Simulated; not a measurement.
Consider the ligand exchange at a W–C bond: `[CH3][W](=[NH])(=[NH])[NH2]` + NH₃ → `[NH]=[W](=[NH])([NH2])[NH2]` + CH₄.

Gas-phase electronic energies from the program, PBE0-D4/def2-TZVP geometries. CBS: MP2 limit from def2 TZ/QZ plus the TZ coupled-cluster correction, frozen cores. This one scheme is used for every species. DFT in def2-TZVPP. HSE06 is defined as in plane-wave codes. def2 core potentials past Kr. For W outer-core shells are correlated without core-valence functions, which leaves a few kJ/mol of doubt a bond. Each species was taken in one conformer, which may not be the lowest.

```tsv
level	ΔE (kcal/mol)
PBE0-D4	-17.4
PBE	-17.7
HSE06	-17.5
CAM-B3LYP	-19.2
```

(1) What does CCSD(T)/CBS give? (Estimate.)

Largest T1 diagnostic among the species: 0.020.

Results:

(1) The program gave: -16.8 kcal/mol. The listed levels differ from it by -0.6, -0.9, -0.7, -2.4 kcal/mol.

In def2-TZVPP, CCSD(T) changes the Hartree–Fock value by +2.2 kcal/mol (the triples alone add −0.0 kcal/mol) and MP2 changes it by +1.9 kcal/mol. At CCSD(T), def2-SVP lies −1.6 kcal/mol from the extrapolated value and def2-TZVPP +0.2 kcal/mol.

CCSD(T)/CBS has its own doubt, a few kJ/mol and more with outer-core shells, so smaller differences from it don't rank the levels.

Wall-clock times of runs on species here (4 to 12 atoms): PBE0-D4/def2-TZVPP single point (4 runs), 0.25 to 4.1 s each; CCSD(T)/def2-TZVPP single point (4 runs), 0.55 s to 7.4 min each. They ran on 2 to 4 threads of various AMD EPYC, Arm Neoverse and Intel Xeon processors (where recorded). Some hosts were shared, and the program was a development build.
